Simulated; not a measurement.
The gradient vanishes at this geometry of CH5Si2 (charge -1) (point group C1).

```xyz
8

C      0.4467    -0.8256    -0.0835
Si    -0.8971     0.5097    -0.1062
Si     1.3138     0.8489    -0.7701
H      0.3564    -1.6156    -0.8399
H      0.7502    -1.2385     0.8862
H     -1.4962     0.7513     1.2624
H     -2.0728     0.1653    -1.0002
H      1.5990     1.4047     0.6513
```
Charge -1, spin multiplicity 1.

Problem. Minimum or saddle, according to PBE-D3(BJ)/def2-TZVPD, restricted as run?

Solution. Minimum. Vibrational wavenumbers (cm⁻¹): 317, 358, 441, 471, 550, 581, 624, 698, 760, 794, 867, 909, 1328, 1859, 2024, 2043, 2996, 3065. The finite-difference Hessian keeps the D3 coordination weights fixed. Another start of this set ends 1.73 kJ/mol lower at this level ([H]/[Si-]=[SiH]/C; Cs).
